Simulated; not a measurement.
Someone proposes this structure and relaxes it. CH6Si3, drawn as C/[SiH]=[SiH]\[SiH].

```xyz
10

Si     1.2699     1.0885    -0.5038
Si    -0.7201     0.8259    -0.2256
C     -1.3768    -0.8635     0.2182
Si     2.6564    -0.6470    -0.2748
H      1.7979     2.4169    -0.8480
H     -1.6421     1.9618    -0.3702
H     -2.4791    -0.8139     0.3319
H     -0.9198    -1.1975     1.1723
H     -1.1187    -1.5823    -0.5864
H      2.5324    -1.1888     1.0864
```
Charge 0, spin multiplicity 1.

Problem. Where does a relaxation with PBE0/def2-TZVP, restricted take it?

Solution. After 39 energy evaluations the energy has fallen by 34.5 kcal/mol and it rearranges. Against the intended bonding: Newly counted as bonds: Si2–H10 (4.04 → 1.64 Å). The end point (C1): minimum.

Final geometry:
```xyz
10

Si     1.5084     1.5677    -0.1205
Si    -0.1644     0.1620    -0.5615
C     -1.2416    -0.7522     0.6646
Si     2.5474    -0.3324    -0.4787
H      1.6111     2.7998     0.6909
H     -0.8581     0.2217    -1.8782
H     -2.1244    -0.1476     0.8926
H     -0.7033    -0.9390     1.5947
H     -1.5828    -1.7033     0.2489
H      1.0077    -0.8767    -1.0529
```

Another start of this set ends 6.79 kcal/mol lower at this level (C1[Si][SiH2][SiH2]1; C1). Bonds are judged by distance (1.2 times the sum of covalent radii, 1.32 for bridging hydrogen, 1.5 where pieces are held stiffly; atoms across a flat four-ring of two O, N, S or halogen bridges, and doubly bridged s-block atoms, are not joined).
